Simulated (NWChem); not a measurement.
|  | SMILES | formula | geometry optimised at |
|---|---|---|---|
| A | O[SiH2]F | SiH3OF | B3LYP/6-31G* (spherical d) |
| B | O=C[Si](F)(F)F | CHF3OSi | B3LYP/6-31G* (spherical d) |
| C | O[Si](O)(F)F | SiH2O2F2 | PBE0/def2-SVP |
| D | C#CC(=C)C | C5H6 | PBE0/def2-SVP |

Q: Rank by vertical ionisation energy (ΔSCF), lowest first, as NWChem gives it at PBE/def2-SVPD. Flexible species stand in one conformer each, which need not be the lowest.

A: D (8.97 eV), B (10.56 eV), A (11.48 eV), C (12.18 eV)
